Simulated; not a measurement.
Ionisation ladder of nobelium, from No I to No XXII. Each ion is in the ground configuration listed by NIST, and IE = E(next ion) - E(this ion). All-electron calculation, Dirac Kohn-Sham, BLYP, spin-unpolarised, spherical densities, finite nucleus; open shells fill j = l - 1/2 first; Fermi nuclear charge, rms radius 5.9 fm (estimated from 0.836 A^(1/3) + 0.57 fm). Program: a radial shooting solver on a logarithmic mesh with Libxc functionals.

| species | configuration | IE, Delta-SCF (eV) | -e(HOMO) (eV) | HOMO | IE, NIST (eV) | kind | error (eV) |
|---|---|---|---|---|---|---|---|
| No I | [Rn] 5f14 7s2 | 6.897 | 4.069 | 7s1/2 | 6.626 | exp. | +0.271 |
| No II | [Rn] 5f14 7s1 | 13.076 | 9.868 | 7s1/2 | 12.93 | theory | +0.146 |
| No III | [Rn] 5f14 | 27.110 | 19.524 | 5f7/2 | 25.8 | semi-emp. | +1.310 |
| No IV | [Rn] 5f13 | 43.394 | 34.991 | 5f7/2 | 41.5 | semi-emp. | +1.894 |
| No V | [Rn] 5f12 | 61.103 | 52.032 | 5f7/2 | 60 | theory | +1.103 |
| No VI | [Rn] 5f11 | 80.025 | 70.375 | 5f7/2 | 74 | theory | +6.025 |
| No VII | [Rn] 5f10 | 100.02 | 89.854 | 5f7/2 | 97 | theory | +3.0 |
| No VIII | [Rn] 5f9 | 121.00 | 110.35 | 5f7/2 | 119 | theory | +2.0 |
| No IX | [Rn] 5f8 | 142.87 | 131.05 | 6p3/2 | 140 | theory | +2.9 |
| No X | [Rn] 5f7 | 165.59 | 149.21 | 6p3/2 | 170 | theory | -4.4 |
| No XI | [Rn] 5f6 | 192.60 | 167.94 | 6p3/2 | 187 | theory | +5.6 |
| No XII | [Rn] 5f5 | 217.14 | 187.27 | 6p3/2 | 216 | theory | +1.1 |
| No XIII | [Rn] 5f4 | 156.63 | 207.13 | 6p3/2 | 246 | theory | -89.4 |
| No XIV | [Hg] 5f7 6p2 | 256.57 | 231.26 | 5f7/2 | 267 | theory | -10.4 |
| No XV | [Hg] 5f7 6p1 | 276.52 | 253.03 | 5f7/2 | 285 | theory | -8.5 |
| No XVI | [Hg] 5f7 | 288.25 | 275.19 | 5f7/2 | 312 | theory | -23.8 |
| No XVII | [Hg] 5f6 | 318.68 | 305.15 | 5f5/2 | 341 | theory | -22.3 |
| No XVIII | [Hg] 5f5 | 346.18 | 332.32 | 5f5/2 | 367 | theory | -20.8 |
| No XIX | [Hg] 5f4 | 374.31 | 360.14 | 5f5/2 | 394 | theory | -19.7 |
| No XX | [Hg] 5f3 | 403.05 | 388.58 | 5f5/2 | 422 | theory | -18.9 |
| No XXI | [Hg] 5f2 | 432.40 | 417.63 | 5f5/2 | 448 | theory | -15.6 |
| No XXII | [Hg] 5f1 | 462.33 | 447.27 | 5f5/2 | 475 | theory | -12.7 |

Reference values: NIST Atomic Spectra Database (exp. = measured, semi-emp. = semi-empirical, theory = theoretical value adopted there). The ionisation energy per charge of the ion left behind rises most, in proportion, at No XIV ([Hg] 5f7 6p2), from 12.049 to 18.326 eV. Against the entries that are not theoretical the mean signed error is +4.6 % and the largest +5.1 %. Spin polarisation and multiplet splitting are left out, so open shells lie too high by an amount that depends on their filling. Where the value falls from one ion to the next, the NIST configurations are not the lowest of this model.

Beside tabulated values, note that spin-unpolarised runs miss the spin-polarisation part of the exchange energy of open shells.

Time and hardware: 23 timed runs behind this needed 0.16 to 0.25 s of wall time each (median 0.19 s), on one thread (processor not recorded).
